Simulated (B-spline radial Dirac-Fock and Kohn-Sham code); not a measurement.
X-ray scattering factor of Lu³⁺

System: lutetium as Lu³⁺, configuration 1s2 2s2 2p6 3s2 3p6 3d10 4s2 4p6 4d10 4f13 5s2 5p6 5d1 (not the ground configuration).

The computed values come from a radial finite-basis atomic code: Dirac-Fock orbitals of the configuration average with a finite nucleus. f₀ is the Fourier transform of the spherical electron density, S the Waller-Hartree incoherent function, and s = sin θ/λ.

```
s (Å⁻¹)      f₀       S
      0  68.000   0.000
   0.05  67.384   0.660
    0.1  65.639   2.401
   0.15  63.029   4.713
    0.2  59.880   7.174
   0.25  56.490   9.576
    0.3  53.085  11.864
   0.35  49.808  14.037
    0.4  46.736  16.096
   0.45  43.898  18.029
    0.5  41.290  19.827
    0.6  36.686  23.042
    0.7  32.752  25.865
    0.8  29.362  28.427
    0.9  26.454  30.793
      1  23.991  32.994
    1.1  21.936  35.053
    1.2  20.244  36.992
    1.4  17.717  40.539
    1.6  15.940  43.629
    1.8  14.535  46.237
      2  13.279  48.399
    2.5  10.378  52.393
      3   8.013  55.200
    3.5   6.422  57.345
      4   5.465  59.046
      5   4.431  61.546
      6   3.660  63.248
```

f₀ starts at the number of electrons, 68, and has fallen to half at s ≈ 0.67 Å⁻¹. The sum of ⟨r²⟩ over the electrons is 33.93 bohr².
